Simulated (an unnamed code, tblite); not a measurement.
Series Ru(CO)4X2: E(high spin) − E(low spin) (eV) at several levels, gas phase, relaxed structures; the unnamed code, xTB through tblite. Each state is relaxed at the level in the geometry column; the other columns are single points. Core potentials for Ru, Sn in the def2 sets, no spin–orbit coupling. xTB has no spin-polarisation term. Singlets are spin-restricted. Names give formal oxidation states. The structures are stationary points that may keep the symmetry of their start.

```
                              species              state            geometry  GFN1-xTB  PBE-D4/def2-TZVP  r2SCAN-D4/def2-TZVP  PBE0-D4/def2-TZVP
           cis-RuBr2(CO)4 (RuC4Br2O4)  triplet − singlet     PBE-D4/def2-SVP      2.13              2.44                 2.56               2.73
          cis-Ru(CN)2(CO)4 (RuC6N2O4)  triplet − singlet     PBE-D4/def2-SVP      3.10              3.03                 3.12               3.30
 trans-Ru(SiCl3)2(CO)4 (Si2RuC4Cl6O4)  triplet − singlet  r2SCAN-D4/def2-SVP      2.71              2.72                 2.80               3.04
trans-Ru(SnMe3)2(CO)4 (C10H18O4RuSn2)  triplet − singlet     PBE-D4/def2-SVP      2.62              2.51                 2.64               2.94
```

(1) Estimate the column for GFN2-xTB.

(1) cis-RuBr2(CO)4 (RuC4Br2O4) 2.27; cis-Ru(CN)2(CO)4 (RuC6N2O4) 3.21; trans-Ru(SiCl3)2(CO)4 (Si2RuC4Cl6O4) 2.87; trans-Ru(SnMe3)2(CO)4 (C10H18O4RuSn2) 2.72.

Over the 4 species that have every level, the mean is 2.64 at GFN1-xTB, 2.77 at GFN2-xTB, 2.67 at PBE-D4/def2-TZVP, 2.78 at r2SCAN-D4/def2-TZVP, 3.00 at PBE0-D4/def2-TZVP.

Run times on AMD EPYC 7R13, for example: r2SCAN-D4/def2-SVP relaxation in the unnamed code (17 atoms), 37 s on one NVIDIA H100 GPU, with 2 threads. The hosts and some GPUs were shared with other jobs. The unnamed code was a development build.
